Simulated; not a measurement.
All-electron atom: Fl in [Rn] 5f14 6d10 7s2 7p2 (a chosen configuration; the ground configuration is not known).

Method: Dirac Kohn-Sham, exchange-only B88, spin-unpolarised, spherical densities, finite nucleus; open shells fill j = l - 1/2 first; Fermi nuclear charge, rms radius 6.1 fm (estimated from 0.836 A^(1/3) + 0.57 fm); computed with a radial shooting solver on a logarithmic mesh with Libxc functionals.

Energy parts (eV):
part                   energy
total             -1353540.96
kinetic            1973464.57
electron-nucleus  -3786767.86
Hartree             479493.64
exchange            -19731.31

Orbitals (lengths in bohr, moments of r in powers of bohr; <r^-3> diverges for s and p1/2; r(max) is where P^2 peaks):
orbital	occ.	eigenvalue (eV)	<1/r>	r(max)	<r^-3>	<r>	small-component weight
1s1/2	2	-200930.0	194.8	0.005021	-	0.009487	2.15e-01
2s1/2	2	-41184.03	52.58	0.03342	-	0.03886	5.35e-02
2p1/2	2	-40234.50	53.63	0.02144	-	0.02992	5.44e-02
2p3/2	4	-28218.79	29.38	0.03384	79460	0.04369	4.04e-02
3s1/2	2	-11077.47	18.30	0.09661	-	0.1034	1.88e-02
3p1/2	2	-10589.78	18.45	0.08752	-	0.09523	1.90e-02
3p3/2	4	-7676.083	12.00	0.1115	21800	0.1198	1.48e-02
3d3/2	4	-6889.540	11.90	0.08411	3955	0.1020	1.47e-02
3d5/2	6	-6403.596	10.98	0.08989	2586	0.1085	1.39e-02
4s1/2	2	-3189.324	7.752	0.2142	-	0.2219	7.37e-03
4p1/2	2	-2945.335	7.709	0.2081	-	0.2170	7.32e-03
4p3/2	4	-2110.507	5.522	0.2518	6445	0.2615	5.71e-03
4d3/2	4	-1726.470	5.355	0.2377	1148	0.2527	5.48e-03
4d5/2	6	-1594.415	5.026	0.2488	722.5	0.2644	5.15e-03
4f5/2	6	-1091.081	4.816	0.2028	197.8	0.2434	4.80e-03
4f7/2	8	-1052.003	4.694	0.2074	178.4	0.2488	4.66e-03
5s1/2	2	-839.5538	3.582	0.4258	-	0.4378	2.82e-03
5p1/2	2	-728.6532	3.490	0.4286	-	0.4436	2.72e-03
5p3/2	4	-486.5229	2.643	0.5100	1863	0.5302	2.06e-03
5d3/2	4	-323.8641	2.442	0.5254	301.7	0.5584	1.82e-03
5d5/2	6	-290.0363	2.306	0.5479	185.7	0.5837	1.69e-03
5f5/2	6	-97.1493	1.949	0.5840	38.57	0.6668	1.26e-03
5f7/2	8	-89.7779	1.897	0.5961	34.18	0.6826	1.21e-03
6s1/2	2	-156.8768	1.605	0.8380	-	0.8862	8.64e-04
6p1/2	2	-115.7624	1.497	0.8755	-	0.9400	7.69e-04
6p3/2	4	-63.2030	1.132	1.067	377.0	1.168	5.09e-04
6d3/2	4	-15.9930	0.8707	1.258	39.80	1.500	3.07e-04
6d5/2	6	-11.7432	0.8012	1.335	22.47	1.623	2.63e-04
7s1/2	2	-12.2533	0.5824	1.910	-	2.228	1.36e-04
7p1/2	2	-4.1299	0.4489	2.267	-	2.887	7.77e-05
7p3/2	0	-0.9229	0.2655	3.419	14.26	4.904	2.40e-05

The highest occupied level is 7p1/2 at -4.130 eV. Summed over all electrons, <r^2> = 85.13 bohr^2, which gives a Langevin (diamagnetic) susceptibility term of -67.4 x 10^-6 cm^3/mol. The electron density at the nucleus is 4.197e+07 e/bohr^3. The density falls to 0.001 e/bohr^3 at r = 4.51 bohr.

Cost: the run behind this took 0.19 s (wall time) on one thread (processor not recorded).
